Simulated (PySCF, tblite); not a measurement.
Isomers of C6H6F3O (doublet state), one GFN2-xTB conformer each. Single-point energies are computed at B3LYP/pcH-1 (PySCF, gas phase, no added dispersion term), electronic only. GFN2-xTB treats the open shell by occupation alone, and not every SCF solution was tested for stability.

Task: Rank them by B3LYP/pcH-1 energy, lowest first (kJ/mol).
A. `[F:1][C:2]([F:3])([F:4])[O:5][C:6]=[C:7]1[CH2:8][CH2:9][CH2:10]1` (doublet state) with C2–O5–C6–C7 33°
B. `[CH2:1][O:2]/[CH:3]=[C:4](/[CH3:5])[C:6]([F:7])=[C:8]([F:9])[F:10]` (doublet state) with H–C1–O2–C3 1° and 180°, C1–O2–C3–C4 179°, C3–C4–C6–F7 -160°
C. `[CH2:1]/[C:2](=[CH:3]/[O:4][CH3:5])[C:6]([F:7])=[C:8]([F:9])[F:10]` (doublet state) with H–C1–C2–C3 0° and 179°, C2–C3–O4–C5 -175°, C1–C2–C6–F7 39°
D. `[CH3:1][CH:2][O:3]/[CH:4]=[CH:5]\[C:6]([F:7])=[C:8]([F:9])[F:10]` (doublet state) with C1–C2–O3–C4 180°, C2–O3–C4–C5 180°, C4–C5–C6–F7 0°

Result: C (0.0), D (30.3), A (34.3), B (52.7).

Neighbours under 21 kJ/mol apart (C[CH]O/C=C\C(F)=C(F)F and FC(F)(F)O[C]=C1CCC1; FC(F)(F)O[C]=C1CCC1 and [CH2]O/C=C(/C)C(F)=C(F)F) can change places with a better method, another conformer or zero-point energy. GFN2-xTB itself gives, in the same order: 31.2, 32.3, 0.0, 50.3. GFN2-xTB puts FC(F)(F)O[C]=C1CCC1 lowest instead; measured from each level's own lowest isomer, the values differ by up to 34.3 kJ/mol (FC(F)(F)O[C]=C1CCC1: 0.0 against 34.3).

Task: What happens when harmonic zero-point energies from GFN2-xTB frequencies are added?

Result: 
| SMILES | ZPE (kJ/mol) | electronic (kJ/mol) | with ZPE (kJ/mol) |
| --- | --- | --- | --- |
| [CH2]/C(=C/OC)C(F)=C(F)F | 276.9 | 0.0 | 0.0 |
| C[CH]O/C=C\C(F)=C(F)F | 276.0 | 30.3 | 29.5 |
| FC(F)(F)O[C]=C1CCC1 | 285.6 | 34.3 | 42.9 |
| [CH2]O/C=C(/C)C(F)=C(F)F | 275.2 | 52.7 | 51.1 |

The zero-point energies span 10.4 kJ/mol. The order is unchanged.

Wall time of the runs with 16 atoms in the input: PySCF (4 runs), 84 s to 2.7 min each. They ran on one thread of various Arm Neoverse and Intel Xeon processors. The hosts were shared with other jobs, which can slow a run.
